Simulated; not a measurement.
`BB1CC1` + HBr → `BrB1CC1` + BH₃ at 400 K and 1 bar (cleavage of the B–B bond).

Program: an electronic-structure code. Geometries: PBE0-D4/def2-TZVP. ΔE: electronic, gas phase. CBS: MP2 limit from def2 TZ/QZ plus the TZ coupled-cluster correction, frozen cores. This one scheme is used for every species. For Br outer-core shells are correlated without core-valence functions, which leaves a few kJ/mol of doubt a bond. Scalar relativity is left out up to krypton.

| species | CCSD(T)/CBS energy (Eh) | H − E (kJ/mol) | S (J/(mol·K)) |
| --- | --- | --- | --- |
| `BB1CC1` | -129.22388 | 225.2 | 317.3 |
| HBr | -2573.91920 | 27.6 | 207.2 |
| `BrB1CC1` | -2676.61017 | 171.7 | 320.6 |
| BH₃ | -26.55200 | 82.6 | 199.4 |

H − E and S are ideal-gas, rigid-rotor, harmonic terms from PBE0-D4/def2-TZVP. 1 Eh = 2625.50 kJ/mol, R = 8.31446 J/(mol·K).

By hand: ΔE, ΔH, ΔS and ΔG.

ΔE = (-2676.61017) + (-26.55200) − (-129.22388) − (-2573.91920) = -0.01909 Eh = -50.1 kJ/mol. Δ(H − E) = 171.7 + 82.6 − 225.2 − 27.6 = 1.5, so ΔH = -48.6 kJ/mol. ΔS = 320.6 + 199.4 − 317.3 − 207.2 = -4.5 J/(mol·K). ΔG = -48.6 − 400 × (-4.5)/1000 = -46.8 kJ/mol.

By hand: the equilibrium constant, and the temperature at which ΔG would vanish if ΔH and ΔS stayed fixed.

log₁₀ K = −ΔG/(RT ln 10) = 6.1. ΔG = 0 at ΔH/ΔS = 10800 K, far beyond where these terms or the molecules hold.

The number of gas molecules stays the same, so ΔS is small and ΔH decides. A doubt of 5 kJ/mol in ΔE shifts log₁₀ K by 0.7 here. These are equilibria of isolated gas molecules and say nothing of rates. Largest T1 diagnostic: 0.014 (customary marks: 0.02 for closed shells, 0.045 for open ones).

Wall times of runs on species here (2 to 10 atoms): PBE0-D4/def2-TZVP relaxation (4 runs), 2 to 28 s each; PBE0-D4/def2-TZVP vibrational analysis (4 runs), 3.5 s to 2.3 min each. They ran on 2 threads of various AMD EPYC and Arm Neoverse processors (where recorded). Some hosts were shared, so the times are rough. The program was a development build.
